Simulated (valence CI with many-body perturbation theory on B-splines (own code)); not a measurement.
# Questions on Th LVIII

Computed by valence CI with perturbative core correlation (CI+MBPT): five valence electrons over a frozen Dirac-Fock core [Ar] 3d10, radial functions for each j: 11 s, 11 p, 10 d, 8 f, 5 g, 2 h, with the one-electron correlation potential Σ1 (screened to all orders), the two-electron term Σ2, the three-electron term Σ3, Breit, model QED; selected single and double excitations, second order for the rest, scaled by the run's own slope (own B-spline code, finite nucleus).

No measured spectrum was set against this ion. As an estimate, large intervals hold to a few tenths of a per cent, small ones and those within an open d or f shell to about a per cent. Among the levels kept, up to 2000 cm⁻¹ of a level comes from second order outside the variational space, and about a tenth of that is noise between levels of different J, which matters for small intervals.

Levels are named by their leading jj configuration (3d3/2^4 stands for four electrons in 3d with j = 3/2), which in mixed levels can hold well under half, so a name can repeat and another be missing.

Rates and lifetimes use the calculated energies. Strong lines usually hold to 10 to 20 %, long lifetimes can be off by a factor of two.

Task: What is the ground level?

Result: (4s^2 4p1/2^2 4p3/2) J=3/2, composition 48 % 4s2.4p3 2P° + 27 % 4s2.4p3 2D° + 24 % 4s2.4p3 4S°, g = 1.341.

Task: Among levels below 74.558 Ry, which E1 lines absorb most strongly from the ground level?

Result: to (4s^2 4p1/2 4p3/2 4d3/2) J=5/2 at 2.460 nm, f = 0.793; to (4s^2 4p1/2 4p3/2 4d3/2) J=3/2 at 2.447 nm, f = 0.721; to (4s 4p1/2^2 4p3/2^2) J=3/2 at 2.875 nm, f = 0.308.

Task: How well does LS coupling describe the low levels?

Result: Among the lowest 20 levels the leading LS term, summed over configurations, holds 54 % on average. For single configurations the figures are 53 % in LS and 97 % in jj coupling. Terms mix most in the J = 5/2 level at 20.487 Ry, where the leading one holds 34 %.

Task: Name the longest-lived excited levels whose lifetime is computed, and their main decay.

Result: (4s^2 4p1/2 4p3/2 4d5/2) J=9/2 at 39.815 Ry lives 116 ns, mostly by E2 to (4s^2 4p1/2^2 4d5/2) J=5/2; (4s^2 4p1/2 4p3/2^2) J=5/2 at 20.070 Ry lives 19.1 ns, mostly by M1 to (4s^2 4p1/2^2 4p3/2) J=3/2; (4s^2 4p1/2 4p3/2^2) J=1/2 at 20.744 Ry lives 9.00 ns, mostly by M1 to (4s^2 4p1/2^2 4p3/2) J=3/2.

Task: Where does the other parity begin?

Result: At (4s^2 4p1/2^2 4d3/2) J=3/2, 15.623 Ry.

Task: What is the ionisation energy?

Result: 3595.6 eV; NIST lists 3593 ± 6 eV (theoretical).

The run behind this took 5.2 min (wall time) on one thread of Arm Neoverse V1. The host was shared with other jobs, which can slow a run.
